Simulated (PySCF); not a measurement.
Several orderings of computed values.

Species are written as SMILES; each is one conformer at its optimised geometry, gas phase, non-relativistic unless stated. Electronic properties by PySCF.

Dipoles, sizes and rotational constants follow the conformer. The torsions of the flexible species, by atom-mapped SMILES:
- `[CH3:1][O:2][C:3](=[O:4])[c:5]1[cH:6][p:7][cH:8][p:9][c:10]1[Cl:11]`: C1–O2–C3–O4 -2°, O2–C3–C5–C6 112°
- `[CH3:1][O:2][CH2:3][C:4]([SiH3:5])([SiH3:6])[C:7]([F:8])([F:9])[F:10]`: C1–O2–C3–C4 173°, O2–C3–C4–Si5 -26°, C3–C4–C7–F8 -174°
- `[CH3:1][O:2][Si@@H:3]([C@@H:4]([CH3:5])[SiH3:6])[C:7]([F:8])([F:9])[F:10]`: C1–O2–Si3–C4 -166°, O2–Si3–C4–C5 -79°, O2–Si3–C7–F8 -42°
- `[F:1][C:2]([F:3])([F:4])[P:5]1[PH:6][P:7]([C:8]([F:9])([F:10])[F:11])[PH:12]1`: F1–C2–P5–P6 -61°, P6–P7–C8–F9 80°
- `[F:1][CH2:2][c:3]1[cH:4][cH:5][s:6][c:7]1[Cl:8]`: F1–C2–C3–C4 -40°
- `[CH3:1][CH2:2][CH2:3][P@@:4]([CH3:5])(=[O:6])[CH2:7][PH:8][CH3:9]`: C1–C2–C3–P4 -173°, C2–C3–P4–C5 -75°, C3–P4–C7–P8 164°, P4–C7–P8–C9 76°
- `[CH3:1][P:2]([CH3:3])[P@@H:4](=[O:5])[C:6]([CH3:7])([CH3:8])[CH3:9]`: C1–P2–P4–O5 70°, P2–P4–C6–C7 57°
- `[CH3:1][N:2]([SiH2:3][PH2:4])[CH:5]1[CH2:6][CH2:7][CH2:8]1`: C1–N2–Si3–P4 16°, C1–N2–C5–C6 -174°, H–P4–Si3–N2 180°, H–P4–Si3–N2 -87°
- `[CH2:1]=[CH:2][CH2:3][CH2:4][Si:5]([SiH3:6])([SiH3:7])[CH2:8][F:9]`: C1–C2–C3–C4 -117°, C2–C3–C4–Si5 -63°, C3–C4–Si5–Si6 75°, C4–Si5–C8–F9 -174°
- `[CH3:1][C:2]([CH3:3])([O:4][SiH2:5][SiH3:6])[C:7]([F:8])([F:9])[F:10]`: C1–C2–O4–Si5 -160°, C2–O4–Si5–Si6 -173°, C1–C2–C7–F8 -175°
- `[SiH3:1][O:2][CH2:3][Si@H:4]([SiH3:5])[SiH2:6][SiH3:7]`: Si1–O2–C3–Si4 -171°, O2–C3–Si4–Si5 66°, C3–Si4–Si6–Si7 58°

(1) Rank by dipole moment, lowest first (PBE0/pcSseg-1 at GFN2-xTB geometries).
A. `CO[Si@@H]([C@@H](C)[SiH3])C(F)(F)F`
B. `FC(F)(F)P1PP(C(F)(F)F)P1`
C. `C[P@@](CPC)(=O)CCC`
D. `O=C(c1c(pcpc1)Cl)OC`
E. `COCC([SiH3])([SiH3])C(F)(F)F`
F. `FCc1ccsc1Cl`
G. `N#Cc1cccc2c1C=CC2`

(2) By how much do the two ends of that ranking differ?

(3) Rank by HOMO–LUMO gap, highest first (PBE0/pcSseg-1 at GFN2-xTB geometries).
A. `c1sc(Cl)c(CF)c1`
B. `COCC([SiH3])([SiH3])C(F)(F)F`
C. `C(c1cccc2c1C=CC2)#N`
D. `COC(=O)c1cpcpc1Cl`
E. `CP(C)[P@@H](=O)C(C)(C)C`
F. `FC(F)(F)P1PP(C(F)(F)F)P1`

(4) By how much do the two ends of that ranking differ?

(5) Rank by HOMO energy, lowest first (PBE0/pcSseg-1 at GFN2-xTB geometries).
A. `CC(C)(O[SiH2][SiH3])C(F)(F)F`
B. `COC(=O)c1cpcpc1Cl`
C. `COCC([SiH3])([SiH3])C(F)(F)F`
D. `CN([SiH2]P)C1CCC1`
E. `CO[Si@@H]([C@@H](C)[SiH3])C(F)(F)F`
F. `C=CCC[Si]([SiH3])([SiH3])CF`
G. `CP(C)[P@@H](=O)C(C)(C)C`

(6) Rank by smallest rotational constant, highest first (GFN2-xTB).
A. `N(C1CCC1)(C)[SiH2]P`
B. `C(COC)([SiH3])(C(F)(F)F)[SiH3]`
C. `c1csc(Cl)c1CF`
D. `CO[Si@@H]([C@@H](C)[SiH3])C(F)(F)F`
E. `FC(F)(F)P1PP(C(F)(F)F)P1`
F. `[SiH3]OC[Si@H]([SiH3])[SiH2][SiH3]`
G. `COC(=O)c1cpcpc1Cl`

(7) By how much do the two ends of that ranking differ?

## Answers

(1) B (0.90 D), F (1.35 D), D (1.84 D), A (2.38 D), C (3.14 D), E (3.48 D), G (5.26 D).

(2) By 4.36 D, between `N#Cc1cccc2c1C=CC2` and `FC(F)(F)P1PP(C(F)(F)F)P1`.

(3) B (8.49 eV), E (7.12 eV), A (6.13 eV), C (5.32 eV), F (5.22 eV), D (4.86 eV).

(4) By 3.63 eV, between `COCC([SiH3])([SiH3])C(F)(F)F` and `COC(=O)c1cpcpc1Cl`.

(5) E (-8.43 eV), A (-8.33 eV), C (-8.05 eV), F (-7.71 eV), B (-7.40 eV), G (-6.81 eV), D (-6.24 eV).

(6) C (0.776 GHz), B (0.713 GHz), A (0.650 GHz), D (0.600 GHz), F (0.531 GHz), G (0.411 GHz), E (0.331 GHz).

(7) By 0.445 GHz, between `FCc1ccsc1Cl` and `FC(F)(F)P1PP(C(F)(F)F)P1`.

Cost: 12 timed runs behind this (PBE0/pcSseg-1 NMR shielding; inputs of 12 to 25 atoms) needed 21 s to 3.1 min of wall time each (median 94 s), on one thread of various AMD EPYC, Arm Neoverse and Intel Xeon processors (where recorded). Some hosts were shared with other jobs.
